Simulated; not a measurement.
Values are calculated unless marked as measured or tabulated.
Problem. These are the eigenvalues of the occupied orbitals of an atom or ion with whole-number occupations (Ry). Code: a radial shooting solver on a logarithmic mesh with Libxc functionals. Model: Dirac Kohn-Sham, BLYP, spin-unpolarised, spherical densities, finite nucleus; Fermi nuclear charge, rms radius of each element as measured or else 0.836 A^(1/3) + 0.57 fm.

1s1/2: -16286.29
2s1/2: -3402.591
2p1/2: -3337.854
2p3/2: -2251.729
3s1/2: -924.9738
3p1/2: -888.7807
3p3/2: -623.6803
3d3/2: -562.4881
3d5/2: -520.6078
4s1/2: -273.1752
4p1/2: -254.3883
4p3/2: -177.4993
4d3/2: -147.3500
4d5/2: -135.7486
4f5/2: -96.36314
4f7/2: -92.89099
5s1/2: -76.41537
5p1/2: -67.60885
5p3/2: -44.70156
5d3/2: -31.63804
5d5/2: -28.53854
6s1/2: -17.32220
6p1/2: -13.84464
5f5/2: -12.85177
5f7/2: -12.12997
6p3/2: -8.29895
6d3/2: -3.99426
6d5/2: -3.44871
7s1/2: -2.86942
7p1/2: -1.87378
7p3/2: -0.99623
6f5/2: -0.01938

Which element is it, and in what charge state? The configuration may be excited. Open shells, if any, fill j = l - 1/2 first.

Solution. Z = 118, oganesson, charge 0: Og in [Rn] 5f14 6d8 7s2 7p6 6f2. The list shows which subshells hold electrons but not how many an open one holds; the 1s level, -8143.1 hartree, gives Z - s = 127.6 by -(Z - s)^2/2, which with screening and relativity narrows Z to a few neighbours, and the depths of the outer levels then fix element, charge and occupations together.

Timing: the calculation behind this needed 0.38 s on one thread (processor not recorded).
